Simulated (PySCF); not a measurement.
How do the members of this family differ from one of them?

PySCF, B3LYP/def2-SVPD, density fitting, gas phase; each molecule at its own GFN2-xTB geometry, one conformer. Singlet excitations by full TDDFT with frozen cores and triplets by Tamm–Dancoff TDDFT. 

Torsions of the conformers computed, which needn't be the lowest (atom-mapped SMILES):
- `[CH3:1][C:2](=[O:3])[c:4]1[cH:5][cH:6][p:7][cH:8][cH:9]1`: C1–C2–C4–C5 2°
- `[CH3:1][O:2][c:3]1[cH:4][cH:5][cH:6][p:7][cH:8]1`: C1–O2–C3–C4 180°
- `[CH3:1][O:2][c:3]1[cH:4][cH:5][p:6][cH:7][cH:8]1`: C1–O2–C3–C4 180°

Reference: `Fc1cccpc1`, with HOMO energy -7.17 eV, LUMO energy -1.92 eV, lowest singlet excitation 4.74 eV, lowest triplet excitation 3.29 eV, mean polarisability 80.5 au and dipole moment 1.54 D.

Changes against it:

```csv
molecule,Δ HOMO energy (eV),Δ LUMO energy (eV),Δ lowest singlet excitation (eV),Δ lowest triplet excitation (eV),Δ mean polarisability (au),Δ dipole moment (D)
COc1cccpc1,+0.68,+0.36,-0.30,-0.16,+19.1,-0.05
Fc1ccpcc1,+0.23,+0.22,0.00,-0.03,+0.3,-1.54
COc1ccpcc1,+0.94,+0.64,-0.21,-0.16,+20.7,+1.16
```

Rows whose labels were lost:

```tsv
row	Δ HOMO energy (eV)	Δ LUMO energy (eV)	Δ lowest singlet excitation (eV)	Δ lowest triplet excitation (eV)	Δ mean polarisability (au)	Δ dipole moment (D)
P	+0.27	+0.04	-0.36	-0.13	+27.0	-0.21
Q	-0.09	-0.69	-1.28	-0.38	+30.4	+0.93
```

Task: Which row belongs to which of `C#Cc1cccpc1` and `CC(=O)c1ccpcc1`?

Result: P = `C#Cc1cccpc1` and Q = `CC(=O)c1ccpcc1`. P and Q are told apart most clearly by the lowest singlet excitation (-0.36 against -1.28 eV).

Timing: 6 timed runs behind this (TDDFT B3LYP/def2-SVPD; inputs of 11 to 16 atoms) took 24 to 88 s of wall time each (median 42 s), on one thread of various Arm Neoverse and Intel Xeon processors (where recorded). Some hosts were shared with other jobs.
